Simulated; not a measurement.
Basis-set extrapolation for `P[SiH2]CCl` (PBE0-D4/def2-TZVP geometry, frozen core, the Gaussian-basis code of the program). Multiplicity 1, RHF reference.

|  | def2-TZVPP | def2-QZVPP |
| --- | --- | --- |
| HF | -1130.584112 | -1130.617545 |
| MP2 correlation | -0.648592 | -0.701176 |
| CCSD(T) correlation | -0.743499 | not run |

Energies in hartree. Use E(X) = E(∞) + A·exp(−7.88·√X) for Hartree–Fock and E(X) = E(∞) + B·X^(−2.97) for correlation, with X = 3 and 4, and add CCSD(T) minus MP2 of the smaller set to the MP2 limit.

**Question.** What is the CCSD(T) energy at the basis-set limit?

**Answer.** HF limit: -1130.617545 + (-0.033433) × 0.13774 = -1130.62215. MP2 limit: -0.701176 + (-0.052584) × 0.74074 = -0.74013. Higher-order term: -0.743499 − (-0.648592) = -0.09491. Total: -1131.45719 hartree, 340.2 kJ/mol below CCSD(T)/def2-TZVPP.

Wall times of runs on this molecule (10 atoms): PBE0-D4/def2-TZVPP single point, 5 s; CCSD(T)/def2-TZVPP single point, 7 min. They ran on 2 threads of Arm Neoverse V1. The hosts were shared, and the program was a development build.
